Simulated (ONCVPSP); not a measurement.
## How hard is this hydrogen ONCV potential?

ONCVPSP 4.0.1 input, shortened (lines: element, Z, core and valence counts, functional; n l f; lmax; l rc ep ncon nbas qcut; lloc lpopt rc5 dvloc0; l nproj debl; icmod fcfact rcfact), PBE, scalar-relativistic:

```
  H 1.00    0    1        4      upf
    1    0    1.00
    1
    0    1.20    0.00    4    8    6.90
    1    1.20    0.20    5    9    7.60
    1    5    1.20    0.00
    0    2    2.40
    1    0    2.50
    0    0.00    0.00
```

Question: For each optimised wave give the share of its norm inside rc, the residual kinetic energy above qcut (Ha) and the cutoffs (Ha) for errors of 10, 1, 0.1 and 0.01 mHa per electron.

Answer:

```
         wave  norm inside rc  residual KE  10 mHa  1 mHa  0.1 mHa  0.01 mHa
           1s           0.396      2.9e-05     7.8   14.6     20.5      43.6
s projector 2           0.099      1.1e-04    10.1   17.6     24.2      51.6
p projector 1           0.022      2.3e-07     1.1    3.1      7.9      15.5
```

The occupied waves need 15 Ha and 20 Ha for 1 and 0.1 mHa.

Timing: the ONCVPSP run behind this needed 1.7 s of wall time on one thread (processor not recorded).
